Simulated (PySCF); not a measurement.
The vertical singlet excitations below were computed for one of the candidates. Computed with TDDFT wB97X-D/def2-SVPD, vertical, gas phase, core orbitals frozen in the response (PySCF 2.14.0, density-fitted response routines). Geometries: PBE0-D3(BJ)/def2-SVP, one conformer each. Relativistic effects are left out although some hold elements past zinc.

| state | E (eV) | f | main configurations (H = HOMO, L = LUMO) |
| --- | --- | --- | --- |
| S1 | 5.84 | 0.0047 | H→L (84%) |
| S2 | 6.39 | 0.0047 | H→L+2 (48%), H-2→L (23%), H→L+4 (10%) |
| S3 | 6.46 | 0.0011 | H-2→L (39%), H→L+2 (27%), H→L (9%) |
| S4 | 6.64 | 0.020 | H→L+1 (66%), H→L+5 (8%) |
| S5 | 6.94 | 0.274 | H-1→L (34%), H→L+3 (31%), H→L+4 (12%) |
| S6 | 7.12 | 0.391 | H-1→L (52%), H→L+3 (17%) |
| S7 | 7.28 | 0.063 | H-3→L (68%) |
| S8 | 7.56 | 0.021 | H-4→L (17%) |
| S9 | 7.72 | 0.0026 | H-5→L (16%), H→L+4 (11%), H→L+10 (8%) |
| S10 | 7.81 | 0.035 | H-1→L+1 (40%), H-1→L+2 (32%), H-1→L+6 (8%) |

Orbital energies (eV): HOMO-3 -10.51, HOMO-2 -10.31, HOMO-1 -10.13, HOMO -9.05, LUMO 0.86, LUMO+1 1.78, LUMO+2 1.97.

Problem. Which structure fits?
A. `O=C1CCCCC1`
B. `C[SiH]1[SiH2][SiH2][SiH2]1`
C. `C=C[Si@@H]([AsH2])O[SiH3]`

Solution. C. Its S1, at 5.84 eV, is the highest among the candidates; the nearest of the others has S1 at 5.12 eV. S1 is HOMO→LUMO (84%). Löwdin shares by element: HOMO arsenic 58%, silicon 16% or more, hydrogen 6% or more, oxygen 5% (atoms not listed hold the other 15%); LUMO carbon 54%, silicon 13% or more, oxygen 5% (atoms not listed hold the other 27%). At the same level the other candidates give, for their lowest levels:
- `O=C1CCCCC1`: 4.34 eV (f 0.000); 7.34 eV (f 0.021); 7.84 eV (f 0.008); 7.96 eV (f 0.000); 7.99 eV (f 0.033); T1 3.82 eV; HOMO -8.94, LUMO 1.29 eV
- `C[SiH]1[SiH2][SiH2][SiH2]1`: 5.12 eV (f 0.001); 5.90 eV (f 0.005); 5.96 eV (f 0.009); 6.27 eV (f 0.059); 6.36 eV (f 0.123); T1 4.85 eV; HOMO -8.93, LUMO 0.85 eV

Conformer computed: `[CH2:1]=[CH:2][Si@@H:3]([AsH2:4])[O:5][SiH3:6]`: C1–C2–Si3–As4 -11°, C2–Si3–O5–Si6 45°, H–As4–Si3–C2 -171°, H–As4–Si3–C2 -78°.
Triplets come from the Tamm–Dancoff approximation.

Run times: 3 timed runs behind this (TDDFT wB97X-D/def2-SVPD; inputs of 15 to 17 atoms) took 56 s to 3.5 min of wall time each, on one thread (processor not recorded).
